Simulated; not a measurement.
Dispersion coefficients C6 (hartree bohr^6) between ground-configuration atoms and ions, from the Casimir-Polder integral (3/pi) of alpha_A(iw) alpha_B(iw). Method: scalar-relativistic Kohn-Sham, exchange-only LDA, spin-polarised, spherical densities, finite nucleus; open shells are filled with parallel spins first (spin-orbit coupling, left out, can overturn this in heavy ions); Fermi nuclear charge, rms radius of each element as measured or else 0.836 A^(1/3) + 0.57 fm; computed with a radial shooting solver on a logarithmic mesh with Libxc functionals. Response by self-consistent Sternheimer equations with the Hartree and adiabatic exchange-only LDA kernel, the relativistic mass of each level held fixed and spin-orbit coupling left out. For heavy and open-shell atoms this level of theory can miss by tens of per cent.

\begin{tabular}{lrrrrrr}
C6 & In & Mg2+ & Ba2+ & Sr2+ & Ru+ & Th+ \\ \hline
In & 964.3 &  &  &  &  &  \\
Mg2+ & 13.41 & 0.6379 &  &  &  &  \\
Ba2+ & 222.1 & 6.198 & 81.16 &  &  &  \\
Sr2+ & 129.0 & 3.922 & 49.46 & 30.36 &  &  \\
Ru+ & 298.9 & 6.772 & 95.01 & 57.08 & 115.8 &  \\
Th+ & 1079 & 16.70 & 270.0 & 157.7 & 354.9 & 1233 \\
\end{tabular}

Static polarisabilities (bohr^3): In ([Kr] 4d10 5s2 5p1) 94.14, Mg2+ ([Ne]) 0.5229, Ba2+ ([Xe]) 10.96, Sr2+ ([Kr]) 6.057, Ru+ ([Kr] 4d7) 17.98, Th+ ([Rn] 6d1 7s2) 85.97. The combination rule 2 Ca Cb / ((alpha_b/alpha_a) Ca + (alpha_a/alpha_b) Cb) gives 6.006 for Ba2+-Mg2+, against 6.198 from the integral.

Cost: 6 timed runs behind this took 0.24 to 2 s of wall time each (median 1.1 s), on one thread (processor not recorded).
